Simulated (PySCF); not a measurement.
The aim was a calculation of H$_{2}$Cl$_{3}$NTi, charge +1, doublet, at a GFN2-xTB geometry (such geometries of metal compounds can be far from the true shape) (the multiplicity is a formal guess) with CAMB3LYP/6-31G (PySCF).

Here is a job for PySCF.
```python
from pyscf import gto, scf, dft

mol = gto.M(
    atom='''
Ti   -0.160953   -0.286770   -0.029945
Cl    1.819499   -0.372996   -0.813720
Cl    0.034149    0.372392    1.990433
Cl   -1.012478    1.416621   -1.009864
N    -1.124916   -1.859020   -0.227649
H    -0.951990   -2.598219   -0.919162
H    -1.932517   -2.151990    0.335058
''',
    basis='6-31g',
    charge=1,
    spin=1,
    verbose=4,
)

mf = dft.UKS(mol)
mf.xc = 'camb3lyp'
mf.omega = 0
mf.kernel()
```

What the program printed (banner, timings and long lists left out):

```
cycle= 8 E= -2339.57512337487  delta_E= -0.000389  |g|= 0.00755  |ddm|= 0.0368
cycle= 9 E= -2339.57532242432  delta_E= -0.000199  |g|= 0.00504  |ddm|= 0.0265
cycle= 10 E= -2339.57542219872  delta_E= -9.98e-05  |g|= 0.00488  |ddm|= 0.0144
cycle= 11 E= -2339.57550868579  delta_E= -8.65e-05  |g|= 0.00493  |ddm|= 0.0123
cycle= 12 E= -2339.57526593132  delta_E= 0.000243  |g|= 0.00509  |ddm|= 0.035
cycle= 13 E= -2339.57406426573  delta_E= 0.0012  |g|= 0.0152  |ddm|= 0.199
cycle= 14 E= -2339.57408966999  delta_E= -2.54e-05  |g|= 0.0189  |ddm|= 0.0255
cycle= 15 E= -2339.57382842276  delta_E= 0.000261  |g|= 0.0168  |ddm|= 0.0897
cycle= 16 E= -2339.57345418761  delta_E= 0.000374  |g|= 0.0217  |ddm|= 0.115
cycle= 17 E= -2339.57319467832  delta_E= 0.00026  |g|= 0.0269  |ddm|= 0.0535
cycle= 18 E= -2339.57407471896  delta_E= -0.00088  |g|= 0.0113  |ddm|= 0.202
cycle= 19 E= -2339.57392290007  delta_E= 0.000152  |g|= 0.0146  |ddm|= 0.0319
cycle= 20 E= -2339.5739458363  delta_E= -2.29e-05  |g|= 0.0167  |ddm|= 0.0254
cycle= 21 E= -2339.57394461372  delta_E= 1.22e-06  |g|= 0.00831  |ddm|= 0.0613
cycle= 22 E= -2339.57388735969  delta_E= 5.73e-05  |g|= 0.00562  |ddm|= 0.0381
cycle= 23 E= -2339.57382087748  delta_E= 6.65e-05  |g|= 0.00333  |ddm|= 0.0461
cycle= 24 E= -2339.57376104495  delta_E= 5.98e-05  |g|= 0.00398  |ddm|= 0.0354
cycle= 25 E= -2339.57364599594  delta_E= 0.000115  |g|= 0.00524  |ddm|= 0.0734
cycle= 26 E= -2339.57365821879  delta_E= -1.22e-05  |g|= 0.00767  |ddm|= 0.0262
cycle= 27 E= -2339.57363173212  delta_E= 2.65e-05  |g|= 0.00835  |ddm|= 0.0127
cycle= 28 E= -2339.5737143914  delta_E= -8.27e-05  |g|= 0.00502  |ddm|= 0.0334
cycle= 29 E= -2339.57376119131  delta_E= -4.68e-05  |g|= 0.00289  |ddm|= 0.022
cycle= 30 E= -2339.57378237387  delta_E= -2.12e-05  |g|= 0.00244  |ddm|= 0.0121
cycle= 31 E= -2339.57377812328  delta_E= 4.25e-06  |g|= 0.0026  |ddm|= 0.00488
cycle= 32 E= -2339.57387761357  delta_E= -9.95e-05  |g|= 0.00305  |ddm|= 0.0575
cycle= 33 E= -2339.57363610773  delta_E= 0.000242  |g|= 0.0037  |ddm|= 0.151
cycle= 34 E= -2339.57389771824  delta_E= -0.000262  |g|= 0.0105  |ddm|= 0.196
cycle= 35 E= -2339.5738160353  delta_E= 8.17e-05  |g|= 0.00713  |ddm|= 0.0607
cycle= 36 E= -2339.57381534869  delta_E= 6.87e-07  |g|= 0.012  |ddm|= 0.0341
cycle= 37 E= -2339.57377226148  delta_E= 4.31e-05  |g|= 0.00965  |ddm|= 0.042
cycle= 38 E= -2339.57375782566  delta_E= 1.44e-05  |g|= 0.00964  |ddm|= 0.00748
cycle= 39 E= -2339.57372634754  delta_E= 3.15e-05  |g|= 0.0093  |ddm|= 0.0205
cycle= 40 E= -2339.57356048482  delta_E= 0.000166  |g|= 0.00829  |ddm|= 0.125
cycle= 41 E= -2339.57366049515  delta_E= -0.0001  |g|= 0.0101  |ddm|= 0.0867
cycle= 42 E= -2339.57374501415  delta_E= -8.45e-05  |g|= 0.0166  |ddm|= 0.119
cycle= 43 E= -2339.57378829649  delta_E= -4.33e-05  |g|= 0.0177  |ddm|= 0.031
cycle= 44 E= -2339.57375756609  delta_E= 3.07e-05  |g|= 0.0183  |ddm|= 0.00679
cycle= 45 E= -2339.57380812747  delta_E= -5.06e-05  |g|= 0.0205  |ddm|= 0.0438
cycle= 46 E= -2339.57357866559  delta_E= 0.000229  |g|= 0.0285  |ddm|= 0.0216
cycle= 47 E= -2339.57366666439  delta_E= -8.8e-05  |g|= 0.0272  |ddm|= 0.0107
cycle= 48 E= -2339.5738578973  delta_E= -0.000191  |g|= 0.0157  |ddm|= 0.0586
cycle= 49 E= -2339.57319377814  delta_E= 0.000664  |g|= 0.0119  |ddm|= 0.384
cycle= 50 E= -2339.57364010628  delta_E= -0.000446  |g|= 0.0351  |ddm|= 0.513
SCF not converged.
SCF energy = -2339.57364010628 after 50 cycles  <S^2> = 0.77511443  2S+1 = 2.0249587
```

Problem. Diagnose this run.

Solution. mf.omega = 0 was set on a range-separated functional. The run doesn't converge: `SCF not converged.`. Mend: drop the line.
```diff
 mf.xc = 'camb3lyp'
-mf.omega = 0
 mf.kernel()
```
The mended run converges to -2285.72537 Eh.
